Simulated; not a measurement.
Geometry optimisation, RKS PBE/def2-SVP.

Input file:

```yaml
crystal:
  periodic: [false, false, false]
  atoms:
    - { symbol: B, position_ang: [-0.059291, 0.262325, 0.203408] }
    - { symbol: C, position_ang: [-0.101717, 0.382046, 1.792651] }
    - { symbol: H, position_ang: [-1.067413, 0.069739, 2.249417] }
    - { symbol: H, position_ang: [0.720317, -0.181733, 2.278748] }
    - { symbol: H, position_ang: [0.050161, 1.447519, 2.078546] }
    - { symbol: H, position_ang: [0.99656, 0.312161, -0.403243] }
    - { symbol: "N", position_ang: [-1.243073, 0.26358, -0.557436] }
    - { symbol: H, position_ang: [-2.181456, 0.256078, -0.153407] }
    - { symbol: H, position_ang: [-1.244182, 0.256674, -1.577059] }
    - { symbol: "N", position_ang: [0.00364, -2.456941, 0.632176] }
    - { symbol: H, position_ang: [-0.783665, -2.866454, 0.105437] }
    - { symbol: H, position_ang: [0.43749, -3.2414, 1.14312] }
    - { symbol: H, position_ang: [-0.444969, -1.868993, 1.369841] }
basis:
  gaussian: { orbitals: def2-SVP }
hamiltonian:
  xc: pbe
relax:
  f_tol: 0.03
  max_steps: 50
```

Run as:

```bash
$ dft run input.yaml --threads 2 --pin off --max-ram 3072MiB --backend cpu --events-out ev --progress --plain --runs-dir out
```

Task: Where does it end, and by what steps?

Result: It converged. After 22 steps the energy has fallen by 0.124 eV; H13 moved furthest, 1.50 Å.

```
step  energy less start (eV)  largest force component (eV/Å)  accepted
   0                  0.0000                           0.497       yes
   1                 -0.0412                           0.312       yes
   2                 -0.0543                           0.194       yes
   3                 -0.0579                           0.411       yes
   4                 -0.0638                           0.423       yes
   5                 -0.0648                           0.211       yes
   6                 -0.0844                           0.186       yes
   7                 -0.0534                           1.113        no
   8                 -0.0893                           0.074       yes
   9                 -0.0957                           0.047       yes
  10                 -0.0969                           0.475       yes
  11                 -0.1036                           0.482       yes
  12                 -0.0575                           0.961        no
  13                 -0.1144                           0.125       yes
  14                 -0.1173                           0.115       yes
  15                 -0.1190                           0.138       yes
  16                 -0.1199                           0.152       yes
  17                 -0.1211                           0.097       yes
  18                 -0.1224                           0.057       yes
  19                 -0.1229                           0.102       yes
  20                 -0.1232                           0.101       yes
  21                 -0.1235                           0.062       yes
  22                 -0.1237                           0.017       yes
```

```xyz
13
Properties=species:S:1:pos:R:3
B -0.076 0.419 0.235
C -0.119 0.786 1.766
H -1.140 0.923 2.183
H 0.368 -0.043 2.326
H 0.474 1.699 1.984
H 0.981 0.368 -0.376
N -1.238 0.113 -0.501
H -2.179 0.160 -0.104
H -1.229 -0.104 -1.497
N 0.005 -2.763 0.970
H -0.573 -2.162 0.362
H 0.476 -3.415 0.325
H -0.668 -3.345 1.489
```

The run took 29 s on 2 threads of AMD EPYC 7B13 (Zen 3) (shared host), peak memory 0.15 GiB.
